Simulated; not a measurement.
Results of a calculation; reference values are marked as such.
Sb+, 50 electrons, occupied as [Kr] 4d9 5s2 5p2 6s1 (not the ground configuration).

Code: a radial shooting solver on a logarithmic mesh with Libxc functionals. Model: scalar-relativistic Kohn-Sham, BLYP, spin-polarised, spherical densities, point nucleus; open shells are filled with parallel spins first (spin-orbit coupling, left out, can overturn this in heavy ions).

Energy parts (hartree):
part                        energy
total                  -6480.31387
kinetic                 6778.33049
electron-nucleus      -15637.00371
Hartree                 2548.30898
exchange-correlation    -169.94963

Orbitals (lengths in bohr, moments of r in powers of bohr; <r^-3> diverges for s and p1/2):
| orbital | occ. | eigenvalue (hartree) | <r^-3> | <r^2> | <r> |
|---|---|---|---|---|---|
| 1s up | 1 | -1114.675 | - | 0.001094 | 0.02842 |
| 1s down | 1 | -1114.673 | - | 0.001094 | 0.02842 |
| 2s up | 1 | -170.3057 | - | 0.01773 | 0.1226 |
| 2s down | 1 | -170.2934 | - | 0.01773 | 0.1226 |
| 2p up | 3 | -152.9836 | 5038 | 0.01401 | 0.1071 |
| 2p down | 3 | -152.9729 | 5039 | 0.01401 | 0.1071 |
| 3s up | 1 | -34.00730 | - | 0.1249 | 0.3306 |
| 3s down | 1 | -33.99943 | - | 0.1249 | 0.3306 |
| 3p up | 3 | -28.36321 | 943.3 | 0.1254 | 0.3288 |
| 3p down | 3 | -28.35429 | 943.2 | 0.1254 | 0.3287 |
| 3d up | 5 | -19.75094 | 129.9 | 0.1106 | 0.3054 |
| 3d down | 5 | -19.73874 | 129.9 | 0.1105 | 0.3053 |
| 4s up | 1 | -6.21999 | - | 0.6996 | 0.7868 |
| 4s down | 1 | -6.17776 | - | 0.6994 | 0.7867 |
| 4p up | 3 | -4.47971 | 178.2 | 0.8152 | 0.8455 |
| 4p down | 3 | -4.43733 | 178.2 | 0.8147 | 0.8453 |
| 4d up | 5 | -1.93936 | 17.86 | 1.180 | 1.003 |
| 4d down | 4 | -1.89577 | 17.91 | 1.175 | 1.001 |
| 5s up | 1 | -0.98596 | - | 4.624 | 2.027 |
| 5s down | 1 | -0.92828 | - | 4.665 | 2.034 |
| 5p up | 2 | -0.62178 | 19.86 | 6.634 | 2.419 |
| 5p down | 0 | -0.56702 | 19.38 | 6.836 | 2.452 |
| 6s up | 1 | -0.24233 | - | 27.93 | 5.002 |
| 5d up | 0 | -0.21659 | 0.9586 | 18.19 | 3.968 |
| 6p up | 0 | -0.16453 | 3.287 | 41.89 | 6.117 |

The highest occupied level is 6s up at -6.594 eV. The configuration is held as typed, so some empty levels lie below it. Summed over all electrons, <r^2> = 69.61 bohr^2, which gives a Langevin (diamagnetic) susceptibility term of -55.1 x 10^-6 cm^3/mol. The density falls to 0.001 e/bohr^3 at r = 4.97 bohr. Spin moment in Bohr magnetons: 4.

Cost: the calculation behind this needed 0.47 s of wall time on one thread (processor not recorded).
